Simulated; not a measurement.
One change: `CC1(O)[SiH2]S1` becomes `OC1[SiH2]S1`.

PBE0-D4/def2-TZVP geometries, multiplicity 1. Each molecule was computed in one conformer, which needn't be the lowest.

| property | `CC1(O)[SiH2]S1` |
| --- | --- |
| size of the dipole moment (B3LYP/def2-TZVPP) / D | 1.76 |
| ideal-gas entropy at 298 K and 1 bar (rigid rotor, harmonic PBE0-D4/def2-TZVP) / J/(mol·K) | 333 |
| HOMO energy (PBE0/def2-TZVPP) / eV | -6.90 |
| size of the dipole moment (PBE/def2-TZVPP) / D | 1.54 |
| HOMO–LUMO gap (ωB97M-V/def2-TZVPP) / eV | 10.24 |
| size of the dipole moment (ωB97M-V/def2-TZVPP) / D | 1.81 |

Task: Give the same properties after the change, and the shifts. (Best estimate.)

Result: the program gave:
| property | `OC1[SiH2]S1` | shift |
| --- | --- | --- |
| size of the dipole moment (B3LYP/def2-TZVPP) / D | 1.19 | -0.57 |
| ideal-gas entropy at 298 K and 1 bar (rigid rotor, harmonic PBE0-D4/def2-TZVP) / J/(mol·K) | 303 | -30 |
| HOMO energy (PBE0/def2-TZVPP) / eV | -7.14 | -0.24 |
| size of the dipole moment (PBE/def2-TZVPP) / D | 1.18 | -0.36 |
| HOMO–LUMO gap (ωB97M-V/def2-TZVPP) / eV | 10.62 | 0.38 |
| size of the dipole moment (ωB97M-V/def2-TZVPP) / D | 1.17 | -0.64 |

With PBE0 the HOMO falls by 0.24 eV and the LUMO rises by 0.06 eV, so the gap widens by about 0.30 eV. PBE moves the HOMO by -0.24 eV and ωB97M-V by -0.28 eV. The zero-point energy changes by -72.4 kJ/mol with -9 modes. Dipoles are sizes alone; their direction can turn.

Positive LUMOs are unbound, so they and the gaps depend on the basis.

B3LYP here is the variant with VWN-RPA as its local correlation; programs differ in this.

Wall-clock times of runs on species here (8 to 11 atoms): PBE0-D4/def2-TZVPP single point (2 runs), 2.7 to 3.4 s each; B97M-V/def2-TZVPP single point (2 runs), 8 to 11 s each; wB97M-V/def2-TZVPP single point (2 runs), 11 to 13 s each; PBE0-D4/def2-TZVP relaxation (2 runs), 32 to 35 s each; PBE0-D4/def2-TZVP vibrational analysis (2 runs), 2 to 2.3 min each. They ran on 2 to 4 threads of Arm Neoverse V1 or Arm Neoverse V2. The hosts were shared with other jobs. The program was a development build.
